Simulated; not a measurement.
Species: Rn2+. Configuration: [Hg] 6p4. Calculated with a radial shooting solver on a logarithmic mesh with Libxc functionals: Dirac Kohn-Sham, PBE, spin-unpolarised, spherical densities, point nucleus; open shells fill j = l - 1/2 first.

Normalised radial functions P(r) = r R(r) (large component), r in bohr:

r	5p3/2	6s1/2
0.001243	0.0033	0.0542
0.001946	0.0074	0.0712
0.003046	0.0165	0.0892
0.004767	0.0357	0.1028
0.007521	0.0750	0.1009
0.01177	0.1447	0.0664
0.01842	0.2474	-0.0140
0.02884	0.3416	-0.1194
0.0455	0.2927	-0.1527
0.07121	-0.0502	0.0074
0.1115	-0.4647	0.2193
0.1745	-0.1880	0.0341
0.2752	0.6451	-0.3174
0.4308	0.2126	0.1052
0.6743	-1.0817	0.4505
1.055	-1.0348	-0.3456
1.665	-0.2781	-0.8871
2.606	-0.0210	-0.4715
4.079	-0.0003	-0.0777
6.385	0.0000	-0.0028

5p3/2: eigenvalue -138.23 eV, 3 radial nodes at r = 0.0679, 0.193, 0.463 bohr, <r> = 0.895 bohr, 90 % of the charge inside 1.28 bohr. 6s1/2: eigenvalue -39.991 eV, 5 radial nodes at r = 0.0173, 0.0703, 0.181, 0.403, 0.905 bohr, <r> = 1.81 bohr, 90 % of the charge inside 2.59 bohr.

Timing: the run behind this took 0.29 s of wall time on one thread (processor not recorded).
